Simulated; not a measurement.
All-electron atom: Np91+ in [He].

All-electron calculation, Dirac Kohn-Sham, PBE, spin-unpolarised, spherical densities, point nucleus. Program: a radial shooting solver on a logarithmic mesh with Libxc functionals.

Energy parts (eV):
part                      energy
total                 -269432.22
kinetic                366595.83
electron-nucleus      -637973.45
Hartree                  3919.99
exchange-correlation    -1974.59

Orbitals (lengths in bohr, moments of r in powers of bohr; <r^-3> diverges for s and p1/2):
1s1/2: occ. 2; eigenvalue (eV) -133020.0; <r^2> 0.0002505

The highest occupied level is 1s1/2 at -133020 eV. The density falls to 0.001 e/bohr^3 at r = 0.10 bohr. For comparison, the ionisation energy in NIST's Atomic Spectra Database is 132911 eV (theoretical). In exact Kohn-Sham theory the highest level is minus the ionisation energy; the functional's error, spin-orbit coupling or QED terms that a run lacks, the filling of open shells and the uncertainty of a tabulated value can all part the two.

The run behind this took 0.02 s of wall time on one thread (processor not recorded).
